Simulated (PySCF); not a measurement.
Es: excitation energy

Es [Rn] 5f11 7s2 (high-spin determinant) → Es [Rn] 5f11 6d2 (high-spin determinant), as a difference of total energies. All numbers are calculated (PySCF 2.14, the spin-free X2C one-electron Hamiltonian (Gaussian nucleus), in cc-pVDZ-X2C). Correlated levels: valence: [Xe] 4f14 5d10 frozen; valence and next inner shell: [Kr] 4d10 4f14 frozen. The calculations carry no spin-orbit coupling.

| method | excitation energy (eV) |
| --- | --- |
| UHF | 5.592 |
| LDA | 6.077 |
| PBE | 5.807 |
| PBE0 | 5.726 |
| r2SCAN | 5.455 |
| MP2 (valence) | 6.444 |
| SCS-MP2 (valence) | 6.605 |
| MP2 (valence and next inner shell) | 6.487 |
| SCS-MP2 (valence and next inner shell) | 6.638 |

**Question.** How much does correlation contribute at MP2 (valence and next inner shell)?

**Answer.** 6.487 − (5.592) = 0.895 eV, measured against UHF.

A first-order spin-orbit estimate (lowest level to lowest level, LS coupling) adds 0.248 eV.

One determinant can mix LS terms or lose the atom's symmetry, so its energy needn't be that of a pure term.
